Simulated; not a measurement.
Reactions of C2H9InN2O, SMILES `C[N](C)[In]([NH2])[OH]`.

Program: an electronic-structure code. Geometries: PBE0-D4/def2-TZVP. ΔE: electronic, gas phase. CCSD(T)/CBS is the MP2 limit (def2-TZVPP, def2-QZVPP) plus CCSD(T) − MP2 in def2-TZVPP, frozen cores. This one scheme is used for every species. DFT in def2-TZVPP. Elements past krypton have def2 core potentials. For Ge, In outer-core shells are correlated without core-valence functions, which leaves a few kJ/mol of doubt a bond. Scalar relativity is left out up to krypton. One conformer a species, not always the lowest.

| reaction | ωB97M-V (kJ/mol) | ωB97X-V (kJ/mol) | CCSD/CBS(def2) (kJ/mol) | CCSD(T)/CBS(def2) (kJ/mol) |
| --- | --- | --- | --- | --- |
| `C[N](C)[In]([NH2])[OH]` + `C[S][GeH]` → `C[N](C)[InH][OH]` + `C[S][Ge][NH2]` | -70 | -70 | -63 | -62 |
| `C[N](C)[In]([NH2])[OH]` + `O=CO` → `[NH2][In]([OH])[C](=O)O` + `CNC` | 6 | 8 | 17 | 17 |
| `C[N](C)[In]([NH2])[OH]` + `[NH2][Ge][Cl]` → `C[N](C)[In]([NH2])[Cl]` + `[NH2][Ge][OH]` | -50 | -51 | -49 | -47 |
| `C[N](C)[In]([NH2])[OH]` + `NCC1CO1` → `C[N](C)[In]([NH2])[NH2]` + `OCC1CO1` | 28 | 29 | 29 | 29 |
| `C[N](C)[In]([NH2])[OH]` + `O[Si](Cl)(Cl)O[SiH3]` → `C[N](C)[In]([OH])[O][SiH3]` + `N[Si](O)(Cl)Cl` | 18 | 16 | 19 | 18 |

Largest T1 diagnostic: 0.017, for `[NH2][In]([OH])[C](=O)O`.

Wall-clock times of runs on species here: PBE0-D4/def2-TZVP vibrational analysis (10 runs), 24 s to 2.5 min each. They ran on 2 to 4 threads of various AMD EPYC and Arm Neoverse processors (where recorded), plus one NVIDIA H100 GPU for 4 of the runs. Some shared hosts and GPUs; development build.
